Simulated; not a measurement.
Valence configurations of Ts (all share [Rn]). Calculated with a radial shooting solver on a logarithmic mesh with Libxc functionals: scalar-relativistic Kohn-Sham, PBE, spin-polarised, spherical densities, point nucleus; open shells are filled with parallel spins first (spin-orbit coupling, left out, can overturn this in heavy ions). Order these by energy: 5f13.5 6d10 7s2 7p5.5; 5f14 6d9 7s2 7p6; 5f13 6d10 7s2 7p6; 5f14 6d10 7s1.5 7p5.5; 5f14 6d10 7s2 7p5; 5f14 6d10 7s1 7p6; 5f14 6d9.5 7s2 7p5.5.

Answer. From the lowest, in eV above it: 5f14 6d10 7s2 7p5 0.000; 5f14 6d10 7s1.5 7p5.5 9.657; 5f14 6d9.5 7s2 7p5.5 12.814; 5f14 6d10 7s1 7p6 19.417; 5f14 6d9 7s2 7p6 26.118; 5f13.5 6d10 7s2 7p5.5 68.345; 5f13 6d10 7s2 7p6 139.40. A standard periodic table (an extrapolation for this element) lists [Rn] 5f14 6d10 7s2 7p5 as the ground configuration; this level of theory agrees among the configurations tried. The energies are those of spherical high-spin densities, not of single terms.

Cost: 7 timed runs behind this took 0.41 to 0.55 s of wall time each (median 0.43 s), on one thread (processor not recorded).
